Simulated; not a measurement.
Born–Oppenheimer molecular dynamics of C₂H₄SSeSi (9 atoms, charge 0, multiplicity 1). It starts at the highest image of a converged band. Of that band: Neighbouring images differ by up to 2.2 eV, so the band resolves the path poorly. A vibrational analysis at the climbing image gives one clearly imaginary mode, 1155i cm⁻¹: a first-order saddle point.

Theory: RKS B3LYP-D4/def2-SVP.

```
ensemble                      : NVE (velocity Verlet)
time step                     : 0.5 fs
steps asked                   : 200
starting velocities drawn for : 100 K
seed                          : 6666
```

Frames 1 fs apart, positions in Å.

Velocities at 5.0 fs (Å/ps):

```
Si 1.32 1.71 0.22
C 1.82 -0.36 0.91
S -0.52 -0.21 -0.38
C -4.81 1.59 0.85
Se 0.07 -0.59 -0.12
H -3.54 1.41 -6.25
H -1.01 -5.72 -3.80
H 12.74 -10.22 4.48
H 1.69 5.02 0.24
```

```xyz
9
Properties=species:S:1:pos:R:3 time_fs=5.0 energy_less_start_eV=0.041 T=55
Si -1.030 -0.777 -0.404
C 0.645 -0.056 0.162
S 2.029 -1.096 0.141
C 0.888 1.324 0.221
Se 1.380 2.941 0.222
H -2.155 0.164 -0.184
H -0.928 -1.057 -1.843
H -1.129 -2.026 0.329
H 0.456 0.550 1.317
9
Properties=species:S:1:pos:R:3 time_fs=6.0 energy_less_start_eV=0.036 T=60
Si -1.029 -0.775 -0.404
C 0.647 -0.056 0.163
S 2.029 -1.096 0.141
C 0.884 1.325 0.222
Se 1.380 2.940 0.222
H -2.159 0.166 -0.189
H -0.929 -1.062 -1.848
H -1.117 -2.039 0.335
H 0.458 0.555 1.316
9
Properties=species:S:1:pos:R:3 time_fs=7.0 energy_less_start_eV=0.034 T=63
Si -1.027 -0.773 -0.404
C 0.649 -0.055 0.164
S 2.028 -1.096 0.141
C 0.879 1.326 0.224
Se 1.380 2.940 0.222
H -2.164 0.168 -0.193
H -0.929 -1.067 -1.855
H -1.108 -2.053 0.344
H 0.460 0.562 1.314
9
Properties=species:S:1:pos:R:3 time_fs=8.0 energy_less_start_eV=0.037 T=59
Si -1.026 -0.772 -0.404
C 0.651 -0.054 0.164
S 2.028 -1.096 0.140
C 0.874 1.325 0.225
Se 1.380 2.939 0.221
H -2.170 0.170 -0.196
H -0.928 -1.071 -1.863
H -1.101 -2.067 0.353
H 0.462 0.570 1.310
9
Properties=species:S:1:pos:R:3 time_fs=9.0 energy_less_start_eV=0.042 T=53
Si -1.024 -0.770 -0.404
C 0.652 -0.053 0.165
S 2.027 -1.097 0.140
C 0.869 1.323 0.227
Se 1.380 2.939 0.221
H -2.174 0.172 -0.196
H -0.926 -1.074 -1.870
H -1.097 -2.078 0.362
H 0.465 0.580 1.306
9
Properties=species:S:1:pos:R:3 time_fs=10.0 energy_less_start_eV=0.045 T=50
Si -1.023 -0.769 -0.403
C 0.654 -0.051 0.164
S 2.027 -1.097 0.140
C 0.864 1.321 0.229
Se 1.381 2.939 0.221
H -2.178 0.172 -0.196
H -0.924 -1.076 -1.874
H -1.094 -2.084 0.368
H 0.467 0.593 1.302
9
Properties=species:S:1:pos:R:3 time_fs=11.0 energy_less_start_eV=0.039 T=57
Si -1.021 -0.768 -0.403
C 0.656 -0.050 0.163
S 2.026 -1.097 0.139
C 0.859 1.319 0.231
Se 1.381 2.938 0.221
H -2.180 0.171 -0.194
H -0.921 -1.075 -1.876
H -1.094 -2.083 0.372
H 0.469 0.609 1.299
9
Properties=species:S:1:pos:R:3 time_fs=12.0 energy_less_start_eV=0.021 T=77
Si -1.020 -0.768 -0.403
C 0.657 -0.048 0.162
S 2.026 -1.097 0.139
C 0.855 1.316 0.234
Se 1.381 2.938 0.221
H -2.180 0.168 -0.191
H -0.918 -1.073 -1.874
H -1.096 -2.077 0.374
H 0.470 0.630 1.298
9
Properties=species:S:1:pos:R:3 time_fs=13.0 energy_less_start_eV=-0.010 T=111
Si -1.018 -0.768 -0.403
C 0.659 -0.047 0.159
S 2.025 -1.097 0.139
C 0.850 1.313 0.238
Se 1.381 2.938 0.221
H -2.179 0.164 -0.187
H -0.914 -1.069 -1.869
H -1.100 -2.064 0.372
H 0.472 0.655 1.300
9
Properties=species:S:1:pos:R:3 time_fs=14.0 energy_less_start_eV=-0.054 T=161
Si -1.017 -0.768 -0.403
C 0.661 -0.047 0.156
S 2.024 -1.098 0.139
C 0.846 1.311 0.242
Se 1.381 2.938 0.220
H -2.175 0.159 -0.182
H -0.910 -1.064 -1.862
H -1.106 -2.047 0.368
H 0.473 0.687 1.304
9
Properties=species:S:1:pos:R:3 time_fs=15.0 energy_less_start_eV=-0.114 T=226
Si -1.015 -0.769 -0.403
C 0.663 -0.047 0.151
S 2.023 -1.098 0.138
C 0.842 1.308 0.248
Se 1.381 2.938 0.220
H -2.171 0.153 -0.176
H -0.905 -1.058 -1.854
H -1.114 -2.028 0.364
H 0.473 0.727 1.310
9
Properties=species:S:1:pos:R:3 time_fs=16.0 energy_less_start_eV=-0.191 T=312
Si -1.014 -0.769 -0.403
C 0.665 -0.049 0.145
S 2.022 -1.098 0.138
C 0.838 1.306 0.254
Se 1.381 2.938 0.220
H -2.165 0.147 -0.170
H -0.900 -1.051 -1.846
H -1.124 -2.010 0.361
H 0.474 0.776 1.320
```

Of the whole run (100 fs, mean temperature of the second half 1208 K): The conserved energy stayed within 0.22 meV per atom of its start (net change 0.065 meV per atom), so the integration is sound. The system heated up, since it started high on the potential surface and ran downhill. A run of 0.1 ps of so small a system gives no equilibrium averages. The orbitals stay closed-shell, which can raise the energy where a bond breaks towards radicals; this wasn't checked here.

Time of the run: 16 min on 2 threads of Intel(R) Xeon(R) Platinum 8259CL CPU @ 2.50GHz (Skylake/Cascade Lake), with other jobs on the host, peak memory 0.32 GiB.
